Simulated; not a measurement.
`[CH3][GeH]([Cl])[SeH]`. The species carries charge 0 and has multiplicity 1.

```xyz
9

C    -0.191   -1.217    0.208
Ge   -0.214    0.545   -0.602
Cl   -2.009    1.525    0.108
Se    1.681    1.808   -0.041
H     0.686   -1.767   -0.135
H    -0.154   -1.117    1.293
H    -1.097   -1.756   -0.071
H    -0.291    0.556   -2.135
H     1.589    1.424    1.374
```

Q: What are the harmonic wavenumbers in cm⁻¹ at PBE0-D4/def2-TZVP (finite differences of forces, unscaled)? (Estimate.)

A: The calculation gave: 109, 134, 142, 159, 170, 290, 410, 576, 617, 674, 745, 818, 855, 1262, 1445, 1449, 2165, 2443, 3067, 3166, 3168.

Q: Is this a minimum?

A: Yes, all 21 modes are real.

Q: Give the ideal-gas thermochemistry at 298.15 K and 1 bar (rigid rotor, harmonic oscillator; point group C1, symmetry number 1).

A: Zero-point energy 142.7 kJ/mol; H(298) − E = 165.1 kJ/mol; entropy 372.3 J/(mol·K), of which translation 175.2, rotation 120.6, vibration 76.5; G(298) − E = 54.1 kJ/mol.

Q: Rotational constants (cm⁻¹)?

A: 0.1093, 0.04031, 0.03234.

Wall times of runs on this molecule (9 atoms): PBE0-D4/def2-TZVP relaxation, 28 s; PBE0-D4/def2-TZVP vibrational analysis, 2.9 min. They ran on 4 threads of Arm Neoverse V1. The hosts were shared with other jobs. The program was a development build.
